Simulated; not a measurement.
Reactions of `F[SiH](F)O[SiH2]S`.

Calculated with an electronic-structure code (gas phase, PBE0-D4/def2-TZVP geometries, no zero-point term in ΔE). CCSD(T)/CBS adds triple-zeta CCSD(T) − MP2 to the extrapolated MP2 energy (def2 sets, frozen cores). This one scheme is used for every species, atoms too. DFT in def2-TZVPP. Open shells (•) are unrestricted, without spin–orbit coupling. Spin–orbit coupling would lower the free atoms: a little for F, O, S, Si. Bonds to Ga, Se are less sure, by a few kJ/mol each and by 10 to 20 or more in all where they break to atoms, as the def2 sets lack core-valence functions. Scalar relativity is left out up to krypton. Each species was taken in one conformer, which may not be the lowest. Close contacts that the SMILES don't draw, and that count in the energies: S···Ga 2.84 Å in `[CH3][GaH][SiH2]S`.

```csv
reaction,ωB97X-V (kcal/mol),CCSD/CBS(def2) (kcal/mol),CCSD(T)/CBS(def2) (kcal/mol)
`F[SiH](F)O[SiH2]S` + `[SiH3]S` → `F[SiH](F)S[SiH3]` + `O[SiH2]S`,15.4,17.2,16.0
`F[SiH](F)O[SiH2]S` + H₂O → `O[SiH2]O[SiH](F)F` + H₂S,-11.3,-11.1,-10.5
`F[SiH](F)O[SiH2]S` + `BO` → `BO[SiH2]S` + `O[SiH](F)F`,5.2,5.5,5.3
`F[SiH](F)O[SiH2]S` + `[CH3][GaH2]` → `[CH3][GaH][SiH2]S` + `O[SiH](F)F`,24.3,24.6,22.7
`F[SiH](F)O[SiH2]S` → `O[SiH](F)F` + `[SiH]S`,68.2,66.4,65.8
`F[SiH](F)O[SiH2]S` + `CS[SiH3]` → `CS[SiH2][SiH2]S` + `O[SiH](F)F`,25.2,26.8,25.0
`F[SiH](F)O[SiH2]S` + H₂S → `S[SiH2]S` + `O[SiH](F)F`,12.9,13.8,13.0
`F[SiH](F)O[SiH2]S` + H₂Se → `S[SiH2][SeH]` + `O[SiH](F)F`,12.2,12.4,11.6
`F[SiH](F)O[SiH2]S` → 2 F• + 4 H• + O• + S• + 2 Si•,914.5,903.6,916.2
```

Largest T1 diagnostic: 0.016, for `[SiH]S`.

Wall times of runs on species here (3 to 13 atoms): PBE0-D4/def2-TZVPP single point (18 runs), 0.2 to 10 s each; wB97X-V/def2-TZVPP single point (18 runs), 0.45 to 21 s each; CCSD(T)/def2-TZVPP single point (18 runs), 0.3 s to 15 min each; PBE0-D4/def2-TZVP vibrational analysis (13 runs), 0.8 s to 2.5 min each. They ran on 2 to 4 threads of various AMD EPYC, Arm Neoverse and Intel Xeon processors (where recorded). Some hosts were shared with other jobs. The program was a development build.
